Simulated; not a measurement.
Reactions of `O=CN[SiH3]`.

Computed with an electronic-structure code on PBE0-D4/def2-TZVP structures; ΔE is electronic, products minus reactants. CCSD(T)/CBS adds triple-zeta CCSD(T) − MP2 to the extrapolated MP2 energy (def2 sets, frozen cores). This one scheme is used for every species. def2 core potentials past Kr. For Br, In, Sn outer-core shells are correlated without core-valence functions, which leaves a few kJ/mol of doubt a bond. Scalar relativity is left out up to krypton. One conformer a species, not always the lowest.

```json
{"reaction": "`O=CN[SiH3]` + `BCCl` → `BC([SiH3])Cl` + `NC=O`", "MP2/CBS(def2) (kJ/mol)": "43"}
{"reaction": "`O=CN[SiH3]` + `[NH2][InH][OH]` → `[OH][InH][NH][SiH3]` + `NC=O`", "MP2/CBS(def2) (kJ/mol)": "-10"}
{"reaction": "`O=CN[SiH3]` + `NB(O)O` → `NB(O)O[SiH3]` + `NC=O`", "MP2/CBS(def2) (kJ/mol)": "-39"}
{"reaction": "`O=CN[SiH3]` + `C=C1[SiH2]C1O` → `O=CN[SiH2]O` + `C=C1C[SiH2]1`", "MP2/CBS(def2) (kJ/mol)": "-293"}
{"reaction": "`O=CN[SiH3]` + `OB(O)S` → `O=COB(O)S` + `N[SiH3]`", "MP2/CBS(def2) (kJ/mol)": "29"}
{"reaction": "`O=CN[SiH3]` + `[OH][Sn][Cl]` → `[SiH3][O][Sn][Cl]` + `NC=O`", "MP2/CBS(def2) (kJ/mol)": "-62"}
{"reaction": "`O=CN[SiH3]` + `CCCO` → `OCCC[SiH3]` + `NC=O`", "MP2/CBS(def2) (kJ/mol)": "62"}
{"reaction": "`O=CN[SiH3]` + `C#CO` → `C#COC=O` + `N[SiH3]`", "MP2/CBS(def2) (kJ/mol)": "38"}
{"reaction": "`O=CN[SiH3]` + `C=C(N)Br` → `C=C(Br)N[SiH3]` + `NC=O`", "MP2/CBS(def2) (kJ/mol)": "-1"}
```

(1) Give the CCSD(T)/CBS values in the same order. (Estimate.)

Largest T1 diagnostic: 0.023, for `C=C1[SiH2]C1O`.

Answers

(1) Computed: 44, -9, -38, -278, 26, -60, 62, 37, 1 kJ/mol.

Wall-clock times of runs on species here (4 to 15 atoms): PBE0-D4/def2-TZVP relaxation (22 runs), 1.9 to 86 s each; PBE0-D4/def2-TZVP vibrational analysis (17 runs), 7 s to 4.4 min each. They ran on 2 to 4 threads of various AMD EPYC, Arm Neoverse and Intel Xeon processors (where recorded). Some hosts were shared, so the times are rough. The program was a development build.
